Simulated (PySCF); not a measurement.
**Computed properties of In(H)2(OH)(HOMe) (CH7InO2), SMILES CO.[OH][InH2] (of its parts, which are bonded in the computed structure), neutral, multiplicity 1**

In(H)2(OH)(HOMe) (CH7InO2), SMILES CO.[OH][InH2] (of its parts, which are bonded in the computed structure), neutral, multiplicity 1. Geometry: B3LYP-D3(BJ)/def2-SVP. The def2 effective core potentials stand for the cores of In; spin–orbit coupling is left out. One conformer was computed; it need not be the lowest. All values are computed for the isolated molecule unless a solvent is named; none is compared with measurement here.

**Structure.** All 27 harmonic modes at B3LYP-D3(BJ)/def2-SVP (PySCF) are real, so it is a minimum.

**Vibrations.** The strongest infrared lines (harmonic, unscaled, degenerate partners summed) lie at 1761 cm⁻¹ (200 km/mol, H 99 %), 1781 cm⁻¹ (190 km/mol, H 99 %), 537 cm⁻¹ (170 km/mol, O 55 %, H 31 %, In 13 %). The softest mode is at 64 cm⁻¹ and the zero-point energy is 49.0 kcal/mol.

**Electronic structure.** ωB97X/def2-TZVP (PySCF) places the frontier levels at -9.98 and 1.30 eV, a gap of 11.28 eV, and gives a dipole moment of 3.81 D and a mean polarisability of 59.4 bohr³.

**Excitations.** TDA-PBE0/def2-SVPD (PySCF) has S1 at 5.94 eV (209 nm, f = 0.003, weak); the most intense of the 10 singlets computed lies at 7.22 eV (f = 0.11). T1 (TDA) is at 5.62 eV, 0.32 eV under S1. No vertical singlet excitation falls in the visible range (under 3.1 eV).
